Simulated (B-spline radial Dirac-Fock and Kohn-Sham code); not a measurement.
**Core and valence levels of Lr⁹⁴⁺**

System: Lr⁹⁴⁺, [He] 2s2 2p5; nuclear rms radius 5.9465 fm (A = 266).

Model: ΔSCF Dirac-Fock with Breit, self-energy and vacuum polarisation, finite nucleus, configuration average. Program: a radial finite-basis atomic code. The model has no electron correlation. Energies are counted from the vacuum level.

All terms are in eV, carry their sign (relaxation lowers the binding energy) and add up to the binding energy; ⟨r⟩ is the mean radius of the orbital in the initial state.

```
 subshell  −ε (Koopmans)  relaxation    Gaunt  retardation  self-energy  vacuum polarisation  binding energy  ⟨r⟩ (bohr)
   K (1s)       165621.1      -28.53  -711.96        54.64      -555.22               166.04        164546.1       0.011
  L1 (2s)        40812.7       -3.19   -89.29         6.31      -103.18                30.33         40653.7       0.046
L2,3 (2p)        35342.7       -3.53  -105.94        19.43       -13.81                 1.71         35240.6       0.048
```

For the deepest level, K (1s), the Breit terms make up -0.399 % of the binding energy, QED -0.237 % and orbital relaxation -0.017 %.

Going to the tabulated ground configuration of the next ion removes an electron from L2,3 (2p), computed at 35240.6 eV. NIST lists 32900 ± 400 eV as the ionisation energy of this species (theoretical), -2340.60 eV from the computed value. Where a p, d or f shell is open in either ion the computed value averages over both j values and all terms, while the table refers to the lowest levels; that difference holds spin-orbit splitting (largest in heavy or highly charged ions), term energies where several electrons share open shells, and correlation, and it can reach 10 % or more.
